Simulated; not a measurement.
Reactions of CH6BFSSi, SMILES `B[Si](C)(F)S`.

Gas-phase electronic energies from the program, PBE0-D4/def2-TZVP geometries. CCSD(T)/CBS adds triple-zeta CCSD(T) − MP2 to the extrapolated MP2 energy (def2 sets, frozen cores). This one scheme is used for every species. One conformer a species, not always the lowest. Close contacts that the SMILES don't draw, and that count in the energies: S···B 2.10 Å in `B[Si](C)(F)S`.

**Question.** Order these by ΔE at CCSD(T)/CBS, lowest first. (Best estimate.)
A. `B[Si](C)(F)S` + `C#CN` → `C[SiH](F)S` + `BC#CN`
B. `B[Si](C)(F)S` + `C=CN[SiH3]` → `BN([SiH3])C=C` + `C[SiH](F)S`
C. `B[Si](C)(F)S` + `CC(C)=N` → `BC(C)=N` + `C[Si](C)(F)S`
D. `B[Si](C)(F)S` + `N=C([SiH3])S` → `BSC(=N)[SiH3]` + `C[SiH](F)S`

**Answer.** B (-37.1 kcal/mol), D (-27.8 kcal/mol), A (-24.1 kcal/mol), C (-9.9 kcal/mol).

Largest T1 diagnostic: 0.015, for `BC#CN`.

Wall-clock times of runs on species here: PBE0-D4/def2-TZVP vibrational analysis (9 runs), 15 s to 4.8 min each. They ran on 2 to 4 threads of various AMD EPYC, Arm Neoverse and Intel Xeon processors (where recorded), plus one NVIDIA H100 GPU for 2 of the runs. Some shared hosts and GPUs; development build.
